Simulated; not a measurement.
Coulomb parameter of the 6d shell of the bohrium ion Bh+ in the model configuration [Rn] 5f14 6d2.5 7s2 7p1.5, as a second difference U = [E(n + 0.5) + E(n - 0.5) - 2 E(n)] / (0.5)^2 with all orbitals relaxed. "Bare": the charge of the atom changes with n. "Screened": the 7p shell takes up the change at fixed total charge, which measures U(6d,6d) + U(7p,7p) - 2 U(6d,7p). Calculated with a radial shooting solver on a logarithmic mesh with Libxc functionals: scalar-relativistic Kohn-Sham, PBE, spin-unpolarised, spherical densities, finite nucleus; Fermi nuclear charge, rms radius 5.97 fm (estimated from 0.836 A^(1/3) + 0.57 fm).

| case | configuration | E - E(n) (eV) |
|---|---|---|
| start | [Rn] 5f14 6d2.5 7s2 7p1.5 | 0.000 |
| bare +0.5 | [Rn] 5f14 6d3 7s2 7p1.5 | -7.373 |
| bare -0.5 | [Rn] 5f14 6d2 7s2 7p1.5 | 9.752 |
| screened +0.5 | [Rn] 5f14 6d3 7s2 7p1 | -3.925 |
| screened -0.5 | [Rn] 5f14 6d2 7s2 7p2 | 4.313 |

U(bare) = 9.514 eV, U(screened by 7p) = 1.550 eV, against the Slater integral F0(6d,6d) = 12.689 eV with frozen orbitals.

Run times: 5 timed runs behind this took 0.18 to 0.2 s of wall time each (median 0.19 s), on one thread (processor not recorded).
